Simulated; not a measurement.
Initial-state core-level shifts of the neptunium ion Np+ when its valence configuration changes from [Rn] 5f4 6d1 7s1. Method: scalar-relativistic Kohn-Sham, r2SCAN, spin-polarised, spherical densities, finite nucleus; open shells are filled with parallel spins first (spin-orbit coupling, left out, can overturn this in heavy ions); meta-GGA in the generalised Kohn-Sham scheme; Fermi nuclear charge, rms radius 5.7436 fm; computed with a radial shooting solver on a logarithmic mesh with Libxc functionals. Shifts are changes of the shell-averaged eigenvalues in eV (positive: less bound); the change of the density at the nucleus, which sets a Mossbauer isomer shift, is in e/bohr^3, on a base of 7.464e+06.

[
 {"valence": "5f3 6d2 7s1", "3p": "-5.333", "4d": "-5.268", "4f": "-5.302", "5s": "-5.153", "density at nucleus": "+127.8"},
 {"valence": "5f5 6d1", "3p": "+5.933", "4d": "+5.901", "4f": "+5.925", "5s": "+5.850", "density at nucleus": "-298.9"},
 {"valence": "5f3 6d1 7s2", "3p": "-7.150", "4d": "-7.080", "4f": "-7.110", "5s": "-6.953", "density at nucleus": "+356.9"},
 {"valence": "5f4 6d1.5 7s0.5", "3p": "+0.666", "4d": "+0.667", "4f": "+0.665", "5s": "+0.667", "density at nucleus": "-109.6"},
 {"valence": "5f4 6d0.5 7s1 7p0.5", "3p": "-1.382", "4d": "-1.383", "4f": "-1.381", "5s": "-1.384", "density at nucleus": "+0.8"},
 {"valence": "5f4 6d2", "3p": "+1.343", "4d": "+1.343", "4f": "+1.340", "5s": "+1.343", "density at nucleus": "-216.7"},
 {"valence": "5f5 7s1", "3p": "+4.870", "4d": "+4.834", "4f": "+4.862", "5s": "+4.776", "density at nucleus": "-113.1"},
 {"valence": "5f4 6d1 7s0.5 7p0.5", "3p": "-0.714", "4d": "-0.714", "4f": "-0.714", "5s": "-0.716", "density at nucleus": "-107.4"},
 {"valence": "5f3 6d1 7s1 7p1", "3p": "-8.315", "4d": "-8.244", "4f": "-8.275", "5s": "-8.119", "density at nucleus": "+139.7"}
]

Cost: 10 timed runs behind this took 0.39 to 0.43 s of wall time each (median 0.41 s), on one thread (processor not recorded).
